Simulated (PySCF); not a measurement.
# PaF: from constants to spectrum

B3LYP constants of PaF, triplet, about 2.0 electrons in the 5f shell (Mulliken), real f orbitals that mix terms (PySCF, spin-free X2C with a Gaussian nucleus, basis sets Pa ANO-RCC-VDZP, F ANO-RCC-VDZP; masses 231.0359 and 18.9984 u):

```
ωe                         : 567.4 cm⁻¹
ωexe                       : 2.05 cm⁻¹
Be                         : 0.2261 cm⁻¹
αe                         : 0.00112 cm⁻¹
D (centrifugal)            : 1.44e-07 cm⁻¹
De to Pa (5f2 6d1 7s2) + F : 7.02 eV
```

Q: Give the vibrational terms G(v) and spacings up to v = 6.

A: G(v) = ωe(v+½) − ωexe(v+½)².

| v | G(v) (cm⁻¹) | G(v) − G(v−1) | Bv (cm⁻¹) |
| --- | --- | --- | --- |
| 0 | 283.2 |  | 0.2255 |
| 1 | 846.5 | 563.3 | 0.2244 |
| 2 | 1405.7 | 559.2 | 0.2233 |
| 3 | 1960.8 | 555.1 | 0.2222 |
| 4 | 2511.8 | 551.0 | 0.2211 |
| 5 | 3058.7 | 546.9 | 0.2199 |
| 6 | 3601.5 | 542.8 | 0.2188 |

Q: How well does the Morse estimate ωe²/(4ωexe) reproduce De, and what is D0?

A: It gives 4.87 eV, 69 % of the computed De. D0 = De − G(0) = 7.02 − 0.04 = 6.98 eV.

Spin–orbit coupling is left out, which matters for elements this heavy, above all for dissociation energies. With d or f electrons several states lie close, and the lowest PBE0 determinant need not be the measured ground state.
